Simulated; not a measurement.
Species: Ti I. Configuration: [Ar] 3d2 4s2. Method: scalar-relativistic Kohn-Sham, r2SCAN, spin-polarised, spherical densities, finite nucleus; open shells are filled with parallel spins first; meta-GGA in the generalised Kohn-Sham scheme; Fermi nuclear charge, rms radius 3.5921 fm; computed with a radial shooting solver on a logarithmic mesh with Libxc functionals.

X-ray form factor f0, the Fourier transform of the density (f0(0) = 22):

| sin(theta)/lambda (1/angstrom) | f0 (electrons) |
|---|---|
| 0.05 | 21.197 |
| 0.1 | 19.434 |
| 0.15 | 17.616 |
| 0.2 | 16.005 |
| 0.25 | 14.544 |
| 0.3 | 13.190 |
| 0.4 | 10.865 |
| 0.5 | 9.160 |
| 0.6 | 8.012 |
| 0.8 | 6.671 |
| 1 | 5.746 |
| 1.25 | 4.654 |
| 1.5 | 3.659 |
| 2 | 2.291 |

Time and hardware: the run behind this took 0.2 s of wall time on one thread (processor not recorded).
